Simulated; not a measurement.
Relaxation of H7Si4 (charge -1) (drawn as [SiH2]=[SiH][SiH2][SiH2-]). Method: PBE0/def2-TZVPD, restricted.

Input:
```yaml
crystal:
  periodic: [false, false, false]
  atoms:
    - { symbol: Si, position_ang: [-1.0025, 1.2622, -0.0253] }
    - { symbol: Si, position_ang: [1.1913, 0.8366, -0.0285] }
    - { symbol: Si, position_ang: [1.8646, -1.0758, 0.0151] }
    - { symbol: Si, position_ang: [-2.1482, -0.6545, 0.03] }
    - { symbol: H, position_ang: [-1.3407, 2.0672, 1.1577] }
    - { symbol: H, position_ang: [-1.3559, 2.007, -1.2427] }
    - { symbol: H, position_ang: [2.1513, 1.9497, -0.0625] }
    - { symbol: H, position_ang: [0.9065, -2.1907, 0.0491] }
    - { symbol: H, position_ang: [3.3098, -1.3462, 0.0127] }
    - { symbol: H, position_ang: [-1.7805, -1.3978, 1.2442] }
    - { symbol: H, position_ang: [-1.7957, -1.4578, -1.15] }
basis:
  gaussian: { orbitals: def2-TZVPD }
hamiltonian:
  xc: pbe0
total_charge: -1
magnetization:
  spin_polarized: false
relax:
  f_tol: 0.004
  max_steps: 150
  escape_saddle: false
```

Output:

```
[...]
1541 factors; their error is unknown
mean field: 1.73 GiB planned
mean field -31611.22942740 eV, -1161.6912545961 hartree, gradient 1.6e-5 eV, S^2 0.000000; 0 other end points of the search recorded, 0 dependent functions left out
the calculation of the forces begins
reference -31611.22947682 eV, -1161.6912564124 hartree; 32, 32 occupied and 203, 203 virtual orbitals, 1541 factors
relax step   5: F+E_penalty+E_count = -31611.22942740 eV  Δ(F+E_penalty+E_count) = -8.659e-3 eV  max|allowed force component| = 7.723e-2 eV/Å  Δτ_max = 0.0586 Å  (32 SCF iters, accepted)
these checks for a lower state are left out or cut short: starts, cluster_reference, orbital_swaps, neighbouring_geometries, increment
integrals: 0.22 GiB planned
1541 factors; their error is unknown
mean field: 1.73 GiB planned
mean field -31611.23466333 eV, -1161.6914470128 hartree, gradient 1.7e-5 eV, S^2 0.000000; 0 other end points of the search recorded, 0 dependent functions left out
the calculation of the forces begins
reference -31611.23471274 eV, -1161.6914488289 hartree; 32, 32 occupied and 203, 203 virtual orbitals, 1541 factors
relax step   6: F+E_penalty+E_count = -31611.23466333 eV  Δ(F+E_penalty+E_count) = -5.236e-3 eV  max|allowed force component| = 7.176e-2 eV/Å  Δτ_max = 0.0648 Å  (31 SCF iters, accepted)
these checks for a lower state are left out or cut short: starts, cluster_reference, orbital_swaps, neighbouring_geometries, increment
integrals: 0.22 GiB planned
1541 factors; their error is unknown
mean field: 1.72 GiB planned
mean field -31611.24047859 eV, -1161.6916607196 hartree, gradient 2.3e-5 eV, S^2 0.000000; 0 other end points of the search recorded, 0 dependent functions left out
the calculation of the forces begins
reference -31611.24052799 eV, -1161.6916625352 hartree; 32, 32 occupied and 203, 203 virtual orbitals, 1541 factors
relax step   7: F+E_penalty+E_count = -31611.24047859 eV  Δ(F+E_penalty+E_count) = -5.815e-3 eV  max|allowed force component| = 6.953e-2 eV/Å  Δτ_max = 0.1546 Å  (30 SCF iters, accepted)
these checks for a lower state are left out or cut short: starts, cluster_reference, orbital_swaps, neighbouring_geometries, increment
integrals: 0.22 GiB planned
1541 factors; their error is unknown
mean field: 1.72 GiB planned
mean field evaluation 64: about -31611.2421 eV, gradient 4.3e-4 eV
mean field -31611.24213583 eV, -1161.6917216224 hartree, gradient 1.7e-5 eV, S^2 0.000000; 0 other end points of the search recorded, 0 dependent functions left out
the calculation of the forces begins
reference -31611.24218530 eV, -1161.6917234401 hartree; 32, 32 occupied and 203, 203 virtual orbitals, 1541 factors
relax step   8: F+E_penalty+E_count = -31611.24213583 eV  Δ(F+E_penalty+E_count) = -1.657e-3 eV  max|allowed force component| = 6.874e-2 eV/Å  Δτ_max = 0.0586 Å  (32 SCF iters, accepted)
these checks for a lower state are left out or cut short: starts, cluster_reference, orbital_swaps, neighbouring_geometries, increment
integrals: 0.22 GiB planned
1541 factors; their error is unknown
mean field: 1.72 GiB planned
mean field -31611.24379978 eV, -1161.6917827711 hartree, gradient 1.7e-5 eV, S^2 0.000000; 0 other end points of the search recorded, 0 dependent functions left out
the calculation of the forces begins
reference -31611.24384933 eV, -1161.6917845922 hartree; 32, 32 occupied and 203, 203 virtual orbitals, 1541 factors
relax step   9: F+E_penalty+E_count = -31611.24379978 eV  Δ(F+E_penalty+E_count) = -1.664e-3 eV  max|allowed force component| = 4.570e-2 eV/Å  Δτ_max = 0.0400 Å  (31 SCF iters, accepted)
these checks for a lower state are left out or cut short: starts, cluster_reference, orbital_swaps, neighbouring_geometries, increment
integrals: 0.22 GiB planned
1541 factors; their error is unknown
mean field: 1.72 GiB planned
mean field -31611.24434750 eV, -1161.6918028996 hartree, gradient 1.7e-5 eV, S^2 0.000000; 0 other end points of the search recorded, 0 dependent functions left out
the calculation of the forces begins
reference -31611.24439720 eV, -1161.6918047261 hartree; 32, 32 occupied and 203, 203 virtual orbitals, 1541 factors
relax step  10: F+E_penalty+E_count = -31611.24434750 eV  Δ(F+E_penalty+E_count) = -5.477e-4 eV  max|allowed force component| = 3.372e-2 eV/Å  Δτ_max = 0.0590 Å  (31 SCF iters, accepted)
these checks for a lower state are left out or cut short: starts, cluster_reference, orbital_swaps, neighbouring_geometries, increment
integrals: 0.22 GiB planned
1541 factors; their error is unknown
mean field: 1.71 GiB planned
mean field -31611.24429021 eV, -1161.6918007944 hartree, gradient 1.6e-5 eV, S^2 0.000000; 0 other end points of the search recorded, 0 dependent functions left out
the calculation of the forces begins
reference -31611.24433994 eV, -1161.6918026219 hartree; 32, 32 occupied and 203, 203 virtual orbitals, 1541 factors
relax step  11: F+E_penalty+E_count = -31611.24429021 eV  Δ(F+E_penalty+E_count) = +5.728e-5 eV  max|allowed force component| = 4.834e-2 eV/Å  Δτ_max = 0.0114 Å  (32 SCF iters, rejected (line search))
these checks for a lower state are left out or cut short: starts, cluster_reference, orbital_swaps, neighbouring_geometries, increment
integrals: 0.22 GiB planned
1541 factors; their error is unknown
mean field: 1.72 GiB planned
mean field -31611.24453144 eV, -1161.6918096593 hartree, gradient 2.0e-5 eV, S^2 0.000000; 0 other end points of the search recorded, 0 dependent functions left out
the calculation of the forces begins
reference -31611.24458115 eV, -1161.6918114860 hartree; 32, 32 occupied and 203, 203 virtual orbitals, 1541 factors
relax step  12: F+E_penalty+E_count = -31611.24453144 eV  Δ(F+E_penalty+E_count) = -1.839e-4 eV  max|allowed force component| = 1.044e-2 eV/Å  Δτ_max = 0.0057 Å  (25 SCF iters, accepted)
these checks for a lower state are left out or cut short: starts, cluster_reference, orbital_swaps, neighbouring_geometries, increment
integrals: 0.22 GiB planned
1541 factors; their error is unknown
mean field: 1.72 GiB planned
mean field evaluation 96: about -31611.2445 eV, gradient 9.2e-5 eV
mean field -31611.24452483 eV, -1161.6918094166 hartree, gradient 1.9e-5 eV, S^2 0.000000; 0 other end points of the search recorded, 0 dependent functions left out
the calculation of the forces begins
reference -31611.24457454 eV, -1161.6918112434 hartree; 32, 32 occupied and 203, 203 virtual orbitals, 1541 factors
relax step  13: F+E_penalty+E_count = -31611.24452483 eV  Δ(F+E_penalty+E_count) = +6.606e-6 eV  max|allowed force component| = 1.863e-2 eV/Å  Δτ_max = 0.0032 Å  (25 SCF iters, rejected (line search))
these checks for a lower state are left out or cut short: starts, cluster_reference, orbital_swaps, neighbouring_geometries, increment
integrals: 0.22 GiB planned
1541 factors; their error is unknown
mean field: 1.72 GiB planned
mean field -31611.24454450 eV, -1161.6918101393 hartree, gradient 1.4e-5 eV, S^2 0.000000; 0 other end points of the search recorded, 0 dependent functions left out
the calculation of the forces begins
reference -31611.24459421 eV, -1161.6918119661 hartree; 32, 32 occupied and 203, 203 virtual orbitals, 1541 factors
relax step  14: F+E_penalty+E_count = -31611.24454450 eV  Δ(F+E_penalty+E_count) = -1.306e-5 eV  max|allowed force component| = 2.766e-3 eV/Å  Δτ_max = 0.0016 Å  (24 SCF iters, accepted)
integrals: 0.22 GiB planned
1541 factors; their error is unknown
mean field: 1.72 GiB planned
mean field -31611.24454450 eV, -1161.6918101393 hartree, gradient 1.4e-5 eV, S^2 0.000000; 1 other end points of the search recorded, 0 dependent functions left out
the calculation of the forces begins
reference -31611.24459421 eV, -1161.6918119661 hartree; 32, 32 occupied and 203, 203 virtual orbitals, 1541 factors
Total energy: -31611.24459421 eV, -1161.6918119661 hartree
Atom 0 at    -1.188251     1.174064    -0.021876 Å, force     0.002766     0.001067    -0.000168 eV/Å
Atom 1 at     1.136464     0.783747    -0.026577 Å, force    -0.000929     0.001518    -0.000018 eV/Å
Atom 2 at     2.134712    -1.116879     0.014203 Å, force     0.001022     0.001002     0.000072 eV/Å
Atom 3 at    -2.741692    -0.589294     0.032116 Å, force    -0.000704    -0.001361     0.000129 eV/Å
Atom 4 at    -1.282087     2.148573     1.124585 Å, force    -0.000321    -0.000417    -0.000475 eV/Å
Atom 5 at    -1.296572     2.089936    -1.214468 Å, force    -0.000455    -0.000267     0.000449 eV/Å
Atom 6 at     2.189907     1.856197    -0.060449 Å, force    -0.000474    -0.000854    -0.000013 eV/Å
Atom 7 at     1.470411    -2.442673     0.052036 Å, force    -0.000306    -0.001236    -0.000034 eV/Å
Atom 8 at     3.618681    -1.254942     0.008341 Å, force     0.000046    -0.000284     0.000012 eV/Å
Atom 9 at    -2.013499    -1.295958     1.178827 Å, force    -0.000438     0.000296    -0.000253 eV/Å
Atom 10 at    -2.028074    -1.352871    -1.086939 Å, force    -0.000206     0.000536     0.000302 eV/Å
Dipole moment:     1.058489     0.223935    -0.012314 e Å
```

Vibrations at the relaxed geometry, end of the output:

```
Atom 3 at    -2.741692    -0.589294     0.032115 Å, force    -0.000641    -0.001387     0.000129 eV/Å
Atom 4 at    -1.282087     2.148573     1.124585 Å, force    -0.000331    -0.000416    -0.000471 eV/Å
Atom 5 at    -1.296572     2.089936    -1.214468 Å, force    -0.000466    -0.000266     0.000443 eV/Å
Atom 6 at     2.189907     1.856197    -0.060449 Å, force    -0.000481    -0.000846    -0.000013 eV/Å
Atom 7 at     1.470411    -2.442673     0.052036 Å, force    -0.000362    -0.001218    -0.000034 eV/Å
Atom 8 at     3.618681    -1.254942     0.008341 Å, force     0.000044    -0.000286     0.000012 eV/Å
Atom 9 at    -2.013499    -1.295958     1.178827 Å, force    -0.000448     0.000295    -0.000244 eV/Å
Atom 10 at    -2.028074    -1.352871    -1.086939 Å, force    -0.000215     0.000534     0.000293 eV/Å
Dipole moment:     1.058494     0.223934    -0.012314 e Å
Vibrations: 43.63 46.26 82.86 129.02 148.24 279.57 330.22 352.52 404.80 438.29 536.20 537.33 585.97 589.84 708.33 723.78 746.90 913.68 918.93 936.28 1984.50 1984.85 2096.06 2099.32 2118.49 2197.22 2242.09 cm⁻¹, zero-point energy 1.498670 eV
```

Outcome: the intended bonds are there; minimum. Another start of this set ends 39.5 kcal/mol lower at this level ([SiH-]1[SiH2][SiH2][SiH2]1; Cs). Bonds are judged by distance (1.2 times the sum of covalent radii, 1.32 for bridging hydrogen, 1.5 where pieces are held stiffly; atoms across a flat four-ring of two O, N, S or halogen bridges, and doubly bridged s-block atoms, are not joined).
